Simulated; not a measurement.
Q: Species: Ra VIII. Configuration: [Hg] 6p1. All-electron calculation, scalar-relativistic Kohn-Sham, r2SCAN, spin-polarised, spherical densities, finite nucleus; open shells are filled with parallel spins first (spin-orbit coupling, left out, can overturn this in heavy ions); meta-GGA in the generalised Kohn-Sham scheme; Fermi nuclear charge, rms radius 5.7211 fm. Program: a radial shooting solver on a logarithmic mesh with Libxc functionals. Some entries of the table are withheld. Estimate them.

orbital  occ.  eigenvalue (eV)  <r> (bohr)
1s up       1        -104324.4     0.01457
1s down     1        -104324.3     0.01457
2s up       1        -19274.20     0.06119
2s down     1        -19274.19     0.06119
2p up       3        -16257.42     0.05640
2p down     3        -16257.39     0.05640
3s up       1        -4856.068      0.1577
3s down     1        -4856.045      0.1577
3p up       3        -4005.216      0.1610
3p down     3        -4005.185      0.1610
3d up       5        -3212.729      0.1463
3d down     5        -3212.697      0.1463
4s up       1        -1260.673      0.3437
4s down     1        -1260.612      0.3437
4p up       3        -981.1369      0.3682
4p down     3        -981.0754      0.3682
4d up       5        -680.5361      0.3839
4d down     5        -680.4657      0.3839
4f up       7        -356.2293      0.3875
4f down     7        -356.1516      0.3874
5s up       1        -326.2737      0.7325
5s down     1        -326.0939      0.7327
5p up       3              (1)      0.8234
5p down     3              (2)      0.8233
5d up       5        -149.4761      0.9802
5d down     5        -149.2425      0.9771
6s up       1        -108.7513       1.559
6s down     1        -107.0318       1.545
6p up       1         -85.6285       1.792
6p down     0         -83.4494       1.781

A: 
(1) 5p up eigenvalue (eV): -242.6462
(2) 5p down eigenvalue (eV): -242.5162

The run behind this took 0.31 s on one thread (processor not recorded).
